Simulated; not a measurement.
## Ligand exchange: NaF + C3H7I → NaI + C3H7F

Species: NaF, singlet; C3H7I (2-iodopropane) `CC(C)I`, singlet; NaI, singlet; C3H7F `CC(C)F`, singlet. The partners trade F for I: Na–F and C–I bonds give way to Na–I and C–F.

Shapes, held fixed at every level: PBE0-D4/def2-TZVP. Programs: an electronic-structure code. The zero-point and thermal change to 298 K, harmonic and unscaled (PBE0-D4/def2-TZVP), is +3.6 kJ/mol.

```json
{"level": "HF/def2-TZVPP", "kind": "Hartree–Fock", "ΔH(298 K) (kJ/mol)": "-139.9", "less CCSD(T)/def2-TZVPP": "-61.8"}
{"level": "PBE0-D4/def2-TZVPP", "kind": "global hybrid", "ΔH(298 K) (kJ/mol)": "-87.6", "less CCSD(T)/def2-TZVPP": "-9.5"}
{"level": "r2SCAN0-D4/def2-TZVPP", "kind": "global hybrid", "ΔH(298 K) (kJ/mol)": "-97.0", "less CCSD(T)/def2-TZVPP": "-18.9"}
{"level": "wB97M-V/def2-TZVPP", "kind": "range-separated hybrid", "ΔH(298 K) (kJ/mol)": "-89.0", "less CCSD(T)/def2-TZVPP": "-10.9"}
{"level": "wB97X-V/def2-TZVPP", "kind": "range-separated hybrid", "ΔH(298 K) (kJ/mol)": "-89.8", "less CCSD(T)/def2-TZVPP": "-11.7"}
{"level": "MP2/def2-SVP", "kind": "perturbation theory", "ΔH(298 K) (kJ/mol)": "-97.7", "less CCSD(T)/def2-TZVPP": "-19.6"}
{"level": "CCSD/def2-SVP", "kind": "coupled cluster or CI", "ΔH(298 K) (kJ/mol)": "-111.1", "less CCSD(T)/def2-TZVPP": "-33.0"}
{"level": "CCSD(T)/def2-TZVPP", "kind": "coupled cluster or CI", "ΔH(298 K) (kJ/mol)": "-78.1", "less CCSD(T)/def2-TZVPP": "0.0"}
```

The highest level, CCSD(T)/def2-TZVPP, gives ΔH(298 K) = -78.1 kJ/mol; the levels span -139.9 to -78.1. The column of differences is taken from that level and isn't an error. No measured value is set beside it here. For atoms past krypton def2 sets carry core potentials with scalar relativity. Outer-core shells of I, Na are correlated in most correlated rows, in sets that cover them unevenly. CCSD(T)/def2-TZVPP lies outside the range of all other levels here, so it shouldn't be taken on trust.

Cost: 28 timed runs behind this (inputs of 2 to 11 atoms) needed 0.15 s to 2.6 min of wall time each (median 3.1 s), on 2 to 4 threads of AMD EPYC 7R13 or Arm Neoverse V2 (where recorded). For example: PBE0-D4/def2-TZVPP single point (4 runs), 0.35 to 2.5 s each; r2SCAN0-D4/def2-TZVPP single point (4 runs), 0.75 to 3.8 s each; wB97M-V/def2-TZVPP single point (4 runs), 1.6 to 9 s each; PBE0-D4/def2-TZVP vibrational analysis (4 runs), 3.3 s to 2 min each. Each time covers all that its run computed. Some hosts were shared with other jobs. The program was a development build.
